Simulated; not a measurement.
Species: Yb LIX. Configuration: [Ne] 3s2. Calculated with a radial shooting solver on a logarithmic mesh with Libxc functionals: Dirac Kohn-Sham, exchange-only PBE, spin-unpolarised, spherical densities, finite nucleus; Fermi nuclear charge, rms radius 5.3108 fm.

Normalised radial functions P(r) = r R(r) (large component), r in bohr:

r,2s1/2,3p3/2
0.002114,1.0133,0.0222
0.002624,1.1711,0.0332
0.00323,1.3329,0.0485
0.004009,1.5046,0.0717
0.004976,1.6690,0.1051
0.006176,1.8094,0.1529
0.007665,1.9021,0.2201
0.009513,1.9156,0.3127
0.01181,1.8117,0.4370
0.01465,1.5489,0.5980
0.01819,1.0900,0.7969
0.02257,0.4157,1.0263
0.02801,-0.4576,1.2639
0.03477,-1.4580,1.4659
0.0428,-2.4132,1.5615
0.05312,-3.2108,1.4703
0.06593,-3.6140,1.0963
0.08183,-3.4973,0.3957
0.1016,-2.8903,-0.5683
0.126,-1.9997,-1.5845
0.1564,-1.1229,-2.3280
0.1942,-0.4906,-2.5100
0.241,-0.1578,-2.0805
0.2991,-0.0348,-1.3111
0.3712,-0.0048,-0.6041
0.4606,-0.0004,-0.1915
0.5717,0.0000,-0.0386

2s1/2: eigenvalue -14826.0 eV, 1 radial node at r = 0.0251 bohr, <r> = 0.0815 bohr, 90 % of the charge inside 0.127 bohr. 3p3/2 (empty): eigenvalue -5641.1 eV, 1 radial node at r = 0.0899 bohr, <r> = 0.195 bohr, 90 % of the charge inside 0.288 bohr.

Timing: the calculation behind this took 0.05 s (wall time) on one thread (processor not recorded).
